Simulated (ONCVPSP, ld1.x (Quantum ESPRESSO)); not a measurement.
**Hardness and transferability of assorted potentials**

Generated with ld1.x 7.5 (TM, RRKJ, ultrasoft, PAW), atompaw 4.2 or ONCVPSP 4.0.1. The cutoff is in Ry: for ld1.x and atompaw files where the sum of valence levels is converged to 10 mRy in a Bessel basis, for ONCV files where the hardest occupied wave has 1 mHa per electron of residual kinetic energy. The error is the largest all-electron minus pseudo excitation energy over each file’s own four to seven test configurations (ionisations up to +4, promotions, holes and added fractions of an electron), all of which were solved. The labels leave out finer settings (local radius, basis sizes, second energies), which also bear on the numbers. Spin-polarised tests are not counted. The rows are a selection from randomly drawn settings: files with unsolved tests, undetermined cutoffs or missed reference levels are left out.

A true bound ghost makes a file unfit for plane-wave use even where its test errors are small: the radial tests pick states by their node count and pass the ghost by.

| element | potential | cutoff (Ry) | largest error (meV) | bound ghosts |
| --- | --- | --- | --- | --- |
| Cr | ONCV, PBE, scalar-relativistic, rc 1.85/2.45/2.25 (spd), local smoothed, core correction yes, reference 3d5, qcut 3.8/3.2/6.2, projectors 2/2/2 | 32 | +694 | s |
| Mn | ONCV, BLYP, scalar-relativistic, rc 2.60/2.65/0.90/1.95 (spdf), local d, core correction yes, reference 3d5 4s2, qcut 2.2/2.8/11.8/5.1, projectors 3/3/0/1 | 290 | -272 | s |
| Ce | ONCV, PBEsol, scalar-relativistic, rc 2.50/2.25/2.25 (spd), local d, core correction no, reference 5s2 5p6, qcut 4.6/4.8/4, projectors 3/2/0 | 17 | +228 | none |
| Fr | ONCV, PBE, scalar-relativistic, rc 3.30/2.20/2.65 (spd), local smoothed, core correction yes, reference 6s2 6p6 7s1, qcut 2.9/3/3.7, projectors 2/2/2 | 36 | -40 | none |
| Fr | ONCV, PBE, fully relativistic, rc 3.20/3.65/3.20 (spd), local d, core correction yes, reference 6s2 6p6 7s0.5, qcut 4.6/4/3.3, projectors 2/2/0 | 13 | -26 | none |
| Md | ONCV, PBE, scalar-relativistic, rc 2.15/1.85/1.65/1.55 (spdf), local smoothed, core correction no, reference 5f13 6s2 6p6 7s1, qcut 6.5/6.8/5.9/11, projectors 2/2/2/3 | 100 | -63 | none |

Question: Fill in the row for Gd: ONCV, PBEsol, scalar-relativistic, rc 1.40/2.15/1.20/1.20 (spdf), local smoothed, core correction yes, reference 4d10 4f7 5s2 5p6 5d1, qcut 5.4/6.5/12.4/14.3, projectors 3/3/2/2.

Answer: cutoff 174 Ry, largest error +190 meV, bound ghosts: s.

Question: Fill in the row for Hf: ONCV, PBE, scalar-relativistic, rc 1.85/2.55/2.85 (spd), local smoothed, core correction yes, reference 5s2 5p6 5d2 6s1.5 6p0.5, qcut 8.2/6/5.6, projectors 2/2/1.

Answer: cutoff 40 Ry, largest error +13 meV, bound ghosts: none.

Question: Fill in the row for At: ultrasoft, PBE, non-relativistic, rc 1.95/1.95/1.75 (spd), local smoothed, core correction yes, reference 5d10 6s2 6p3.

Answer: cutoff 50 Ry, largest error -263 meV, bound ghosts: s, p.

Timing: 9 timed runs behind this needed 2.5 to 9.1 s of wall time each (median 5.7 s), on one thread (processor not recorded).
